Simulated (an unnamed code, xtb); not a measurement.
PBE against PBE0 for C2H9NSi2 (SMILES N[C@@H]1C[SiH2][SiH2]1), multiplicity 1. Each level is taken at its own relaxed geometries (xtb for GFN2-xTB; the unnamed code for the rest; where no basis is named, def2-TZVP; DFT functionals carry a dispersion term only where D3 is named).

The structure compared is the lowest at PBE0 among those that both levels reach and that pass the checks made (modes over 15 cm⁻¹, clear bonding, no singlet with degenerate open orbitals and, where defined, T1 under 0.022 for singlets or 0.03 for open shells and <S²> within 0.1 of the pure value). Its geometry at PBE:

```xyz
14

N     -1.9663     0.8177    -0.2011
C     -0.8355    -0.0792    -0.0011
C      0.2545     0.2744     1.0727
Si     1.7034    -0.7776     0.3786
Si     0.3517    -0.3988    -1.4912
H     -2.4961     0.9409     0.6666
H     -1.6439     1.7447    -0.4862
H     -1.2419    -1.0747     0.2566
H     -0.0667     0.1099     2.1127
H      0.5372     1.3367     0.9727
H      1.6937    -2.1858     0.8894
H      3.0813    -0.2146     0.5315
H      0.6810     0.9014    -2.1677
H     -0.0523    -1.3952    -2.5334
```
Charge 0, spin multiplicity 1.

```
quantity                                                                                                                                                 GFN2-xTB    PBE        PBE0
-------------------------------------------------------------------------------------------------------------------------------------------------------  --------  -----  ----------
N[C@@H]1C[SiH2][SiH2]1 (C1) above N[C@@H]1C[SiH2][SiH2]1 (C1) [sorted bond angles differing by up to 8°; N–C–C–Si torsions 87° against 159°] (kcal/mol)         -    2.5  (withheld)
N[C@@H]1C[SiH2][SiH2]1 (C1) above N[C@@H]1C[SiH2][SiH2]1 (C1) [another conformation, C–C–N–H torsions 70/172° against 58/62°] (kcal/mol)                      0.9    0.8  (withheld)
mean C–C bond (Å)                                                                                                                                           1.559  1.570  (withheld)
mean C–H bond (Å)                                                                                                                                           1.093  1.103  (withheld)
mean C–Si bond (Å)                                                                                                                                          1.930  1.926  (withheld)
mean N–C bond (Å)                                                                                                                                           1.449  1.457  (withheld)
mean N–H bond (Å)                                                                                                                                           1.015  1.023  (withheld)
mean Si–H bond (Å)                                                                                                                                          1.468  1.498  (withheld)
mean Si–Si bond (Å)                                                                                                                                         2.329  2.338       2.326
highest mode (cm⁻¹)                                                                                                                                          3398   3465        3594
harmonic zero-point energy (kcal/mol)                                                                                                                       64.17  64.08       66.31
```

Problem. Estimate the withheld PBE0 values from the levels shown.

Solution. 
- N[C@@H]1C[SiH2][SiH2]1 (C1) above N[C@@H]1C[SiH2][SiH2]1 (C1) [sorted bond angles differing by up to 8°; N–C–C–Si torsions 87° against 159°] (kcal/mol), PBE0: 2.5
- N[C@@H]1C[SiH2][SiH2]1 (C1) above N[C@@H]1C[SiH2][SiH2]1 (C1) [another conformation, C–C–N–H torsions 70/172° against 58/62°] (kcal/mol), PBE0: 1.1
- mean C–C bond (Å), PBE0: 1.559
- mean C–H bond (Å), PBE0: 1.096
- mean C–Si bond (Å), PBE0: 1.912
- mean N–C bond (Å), PBE0: 1.446
- mean N–H bond (Å), PBE0: 1.013
- mean Si–H bond (Å), PBE0: 1.489

PBE − PBE0: N[C@@H]1C[SiH2][SiH2]1 (C1) above N[C@@H]1C[SiH2][SiH2]1 (C1) [sorted bond angles differing by up to 8°; N–C–C–Si torsions 87° against 159°] (kcal/mol) 0.0; N[C@@H]1C[SiH2][SiH2]1 (C1) above N[C@@H]1C[SiH2][SiH2]1 (C1) [another conformation, C–C–N–H torsions 70/172° against 58/62°] (kcal/mol) -0.3; mean C–C bond (Å) +0.012; mean C–H bond (Å) +0.007; mean C–Si bond (Å) +0.014; mean N–C bond (Å) +0.011; mean N–H bond (Å) +0.010; mean Si–H bond (Å) +0.010; mean Si–Si bond (Å) +0.012; highest mode (cm⁻¹) -129; harmonic zero-point energy (kcal/mol) -2.23.

A dash: that level gave no like point that passes the checks.

Energy differences are electronic, without zero-point terms. The ab initio and DFT runs are restricted. Only some starts were tried; other isomers or loose complexes may lie lower. Modes are matched by rank, not by symmetry. 

PBE0 is itself an approximate functional, so these are differences between two approximations. Differences are taken before rounding.
Bonds are judged by distance (1.2 times the sum of covalent radii, 1.32 for bridging hydrogen, 1.5 where pieces are held stiffly; atoms across a flat four-ring of two O, N, S or halogen bridges, and doubly bridged s-block atoms, are not joined).
